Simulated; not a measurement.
Reaction (ligand exchange at the Si–N bond): `NCN[SiH3]` + `OC(O)[SiH3]` → `OC([SiH3])O[SiH3]` + `NCN`

Program: an electronic-structure code. Geometries: PBE0-D4/def2-TZVP. ΔE: electronic, gas phase. CCSD(T)/CBS adds triple-zeta CCSD(T) − MP2 to the extrapolated MP2 energy (def2 sets, frozen cores). Functionals use def2-TZVPP. B3LYP here is the variant with VWN-RPA as its local correlation; programs differ in this. Each species was taken in one conformer, which may not be the lowest.

`NCN[SiH3]`:

```xyz
12

N     1.583    1.289    0.343
C     0.272    0.725    0.585
N     0.212   -0.602    0.037
Si   -1.188   -1.309   -0.655
H     1.693    2.176    0.818
H     1.725    1.439   -0.649
H    -0.557    1.298    0.137
H     0.111    0.741    1.672
H     0.964   -1.190    0.365
H    -2.288   -1.632    0.305
H    -0.769   -2.575   -1.308
H    -1.757   -0.360   -1.651
```

`OC(O)[SiH3]`:

```xyz
10

O     1.293    0.574   -0.802
C     0.100   -0.148   -0.642
O    -0.998    0.505   -1.235
Si   -0.155   -0.416    1.233
H     1.465    0.664   -1.746
H     0.150   -1.111   -1.166
H    -1.130    1.342   -0.778
H     1.049   -1.006    1.871
H    -1.320   -1.315    1.431
H    -0.453    0.913    1.833
```

`OC([SiH3])O[SiH3]`:

```xyz
13

O    -0.348   -1.349    0.777
C    -0.544   -0.247   -0.073
Si   -1.747    1.039    0.664
O     0.666    0.418   -0.354
Si    1.991   -0.393   -0.936
H    -0.093   -1.027    1.648
H    -0.945   -0.687   -0.995
H    -1.823    2.249   -0.191
H    -1.223    1.394    2.012
H    -3.096    0.432    0.805
H     2.871    0.649   -1.514
H     1.567   -1.364   -1.980
H     2.723   -1.113    0.136
```

`NCN`:

Cartesian coordinates in Å:
```
N -0.468 1.158 0.488
C 0.078 -0.174 0.479
N 0.513 -0.620 -0.840
H 0.154 1.780 -0.016
H -1.363 1.184 0.017
H -0.669 -0.833 0.942
H 0.960 -0.192 1.127
H 1.079 -1.457 -0.771
H -0.284 -0.846 -1.425
```

| level | ΔE (kcal/mol) | difference from CCSD(T)/CBS |
| --- | --- | --- |
| r2SCAN-D4 | -9.3 | 0.0 |
| PBE0-D4 | -8.2 | 1.1 |
| B3LYP-D4 | -9.6 | -0.3 |
| ωB97X-V | -9.3 | 0.0 |
| ωB97M-V | -9.2 | 0.1 |
| B2PLYP | -9.5 | -0.2 |
| PBE | -8.0 | 1.3 |
| B3LYP | -9.2 | 0.1 |
| HF/def2-TZVPP | -10.4 | -1.1 |
| MP2/def2-TZVPP | -9.4 | -0.1 |
| SCS-MP2/def2-TZVPP | -9.8 | -0.5 |
| CCSD/def2-TZVPP | -9.6 | -0.3 |
| CCSD(T)/def2-TZVPP | -9.6 | -0.3 |
| MP2/def2-QZVPP | -9.3 | 0.0 |
| MP2/CBS(def2) | -9.1 | 0.2 |
| CCSD/CBS(def2) | -9.3 | 0.0 |
| CCSD(T)/CBS | -9.3 | 0 |

Largest T1 diagnostic among the species: 0.013.

In def2-TZVPP, CCSD(T) changes the Hartree–Fock value by +0.8 kcal/mol (the triples alone add −0.0 kcal/mol) and MP2 changes it by +1.0 kcal/mol.

CCSD(T)/CBS has its own doubt, a few kJ/mol and more with outer-core shells, so smaller differences from it don't rank the levels.

Wall-clock times of runs on species here (9 to 13 atoms): PBE0-D4/def2-TZVPP single point (4 runs), 1.9 to 4.6 s each on 2 to 4 threads; r2SCAN-D4/def2-TZVPP single point (4 runs), 3.6 to 7 s each on 2 to 4 threads; B97M-V/def2-TZVPP single point (2 runs), 7.5 to 13 s each on 2 threads; wB97M-V/def2-TZVPP single point (4 runs), 8 to 17 s each on 2 to 4 threads; PBE0-D4/def2-TZVP relaxation (4 runs), 14 to 61 s each on 2 to 4 threads; PBE0-D4/def2-TZVP vibrational analysis (2 runs), 65 s to 2.6 min each on 2 threads. They ran on Arm Neoverse V1 or Arm Neoverse V2. The hosts were shared, so the times are rough. The program was a development build.
